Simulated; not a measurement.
All-electron atom: Pu3+ in [Rn] 5f4.75 7p0.25 (fractional occupations, a model configuration). Calculated with a radial shooting solver on a logarithmic mesh with Libxc functionals: scalar-relativistic Kohn-Sham, PBEsol, spin-polarised, spherical densities, point nucleus; open shells are filled with parallel spins first (spin-orbit coupling, left out, can overturn this in heavy ions).

Normalised radial functions P(r) = r R(r), r in bohr:

| r | 6s up | 5f up | 7p up |
|---|---|---|---|
| 0.001017 | 0.0742 | 0.0000 | 0.0011 |
| 0.001193 | 0.0816 | 0.0000 | 0.0014 |
| 0.001389 | 0.0889 | 0.0000 | 0.0018 |
| 0.00163 | 0.0969 | 0.0000 | 0.0023 |
| 0.001913 | 0.1051 | 0.0000 | 0.0029 |
| 0.002245 | 0.1131 | 0.0000 | 0.0038 |
| 0.002634 | 0.1207 | 0.0000 | 0.0048 |
| 0.003091 | 0.1275 | 0.0000 | 0.0062 |
| 0.003628 | 0.1331 | 0.0000 | 0.0079 |
| 0.004257 | 0.1366 | 0.0000 | 0.0101 |
| 0.004996 | 0.1375 | 0.0000 | 0.0128 |
| 0.005862 | 0.1347 | 0.0000 | 0.0161 |
| 0.006825 | 0.1277 | 0.0000 | 0.0200 |
| 0.008009 | 0.1149 | 0.0001 | 0.0249 |
| 0.009399 | 0.0954 | 0.0001 | 0.0306 |
| 0.01103 | 0.0685 | 0.0002 | 0.0373 |
| 0.01294 | 0.0339 | 0.0004 | 0.0448 |
| 0.01519 | -0.0078 | 0.0006 | 0.0527 |
| 0.01782 | -0.0550 | 0.0011 | 0.0606 |
| 0.02092 | -0.1044 | 0.0020 | 0.0677 |
| 0.02455 | -0.1508 | 0.0034 | 0.0727 |
| 0.02881 | -0.1871 | 0.0057 | 0.0741 |
| 0.0338 | -0.2047 | 0.0096 | 0.0701 |
| 0.03935 | -0.1962 | 0.0155 | 0.0597 |
| 0.04618 | -0.1544 | 0.0252 | 0.0406 |
| 0.05419 | -0.0771 | 0.0401 | 0.0131 |
| 0.0636 | 0.0287 | 0.0622 | -0.0210 |
| 0.07463 | 0.1450 | 0.0939 | -0.0568 |
| 0.08758 | 0.2429 | 0.1372 | -0.0868 |
| 0.1028 | 0.2879 | 0.1931 | -0.1016 |
| 0.1206 | 0.2507 | 0.2606 | -0.0924 |
| 0.1415 | 0.1225 | 0.3347 | -0.0552 |
| 0.1661 | -0.0717 | 0.4059 | 0.0056 |
| 0.1934 | -0.2615 | 0.4575 | 0.0713 |
| 0.2269 | -0.3878 | 0.4777 | 0.1260 |
| 0.2663 | -0.3681 | 0.4450 | 0.1414 |
| 0.3125 | -0.1809 | 0.3467 | 0.1025 |
| 0.3667 | 0.1210 | 0.1803 | 0.0143 |
| 0.4303 | 0.4190 | -0.0429 | -0.0951 |
| 0.505 | 0.5757 | -0.2978 | -0.1824 |
| 0.5926 | 0.4982 | -0.5492 | -0.2060 |
| 0.6954 | 0.1872 | -0.7593 | -0.1451 |
| 0.8161 | -0.2579 | -0.8979 | -0.0123 |
| 0.9577 | -0.6853 | -0.9513 | 0.1490 |
| 1.115 | -0.9539 | -0.9267 | 0.2760 |
| 1.308 | -1.0329 | -0.8379 | 0.3330 |
| 1.535 | -0.9228 | -0.7074 | 0.2840 |
| 1.802 | -0.6999 | -0.5586 | 0.1326 |
| 2.114 | -0.4536 | -0.4114 | -0.0871 |
| 2.481 | -0.2498 | -0.2805 | -0.3199 |
| 2.912 | -0.1155 | -0.1754 | -0.5068 |
| 3.417 | -0.0440 | -0.0994 | -0.6031 |
| 4.01 | -0.0135 | -0.0501 | -0.5914 |
| 4.706 | -0.0032 | -0.0220 | -0.4891 |
| 5.478 | -0.0006 | -0.0086 | -0.3493 |
| 6.429 | -0.0001 | -0.0026 | -0.2052 |
| 7.544 | 0.0000 | -0.0006 | -0.0976 |
| 8.853 | 0.0000 | -0.0001 | -0.0364 |
| 10.39 | 0.0000 | 0.0000 | -0.0103 |
| 12.19 | 0.0000 | 0.0000 | -0.0021 |

6s up: eigenvalue -78.202 eV, 5 radial nodes at r = 0.0148, 0.0611, 0.157, 0.345, 0.746 bohr, <r> = 1.39 bohr, 90 % of the charge inside 1.97 bohr. 5f up: eigenvalue -31.230 eV, 1 radial node at r = 0.418 bohr, <r> = 1.27 bohr, 90 % of the charge inside 2.00 bohr. 7p up: eigenvalue -17.114 eV, 5 radial nodes at r = 0.0578, 0.164, 0.375, 0.826, 1.99 bohr, <r> = 3.91 bohr, 90 % of the charge inside 5.51 bohr.

Timing: the run behind this needed 0.49 s of wall time on one thread (processor not recorded).
